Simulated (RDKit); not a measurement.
Input for RDKit: UFF on GeH4OSi (SMILES [OH][Ge][SiH3]), a point of a torsion scan (GFN2-xTB geometry, dihedral held at 270°). In this geometry Ge–O–H has opened to almost linear, so the dihedral is barely defined and the structure is not a normal bent rotamer.

```python
from rdkit import Chem
from rdkit.Chem import AllChem, rdDetermineBonds

blocks = [
'''7

O     1.95735439    0.18951812   -0.08043580
Ge    0.68393219   -0.90488870    0.36796480
Si    1.93194037   -2.25013209    2.03924645
H     2.63897409    0.81310066   -0.29370340
H     2.45349390   -1.49038770    3.19124744
H     1.14715095   -3.33046487    2.66366282
H     3.12408676   -2.94414824    1.51686898
''',
]
mol = None
for b in blocks:
    f = Chem.MolFromXYZBlock(b)
    rdDetermineBonds.DetermineBonds(f, charge=0)
    mol = f if mol is None else Chem.CombineMols(mol, f)
Chem.SanitizeMol(mol)
print(Chem.MolToSmiles(Chem.RemoveHs(mol)))
ff = AllChem.UFFGetMoleculeForceField(mol, vdwThresh=100.0, ignoreInterfragInteractions=False)
e = ff.CalcEnergy()
print(f'UFF energy {e:.6f} kcal/mol')
```

The log:

```
UFFTYPER: Unrecognized atom type: Ge2 (1)
[H]/[O+]=[Ge-]\[SiH3]
UFF energy 0.545431 kcal/mol
```

The run finished, but RDKit assigned the bonds as [H]/[O+]=[Ge-]\[SiH3] rather than as the neutral germylene, and UFF has no parameters for the resulting atom type Ge2, so the energy can't be trusted.

Cost: very roughly 0.020 core-seconds.
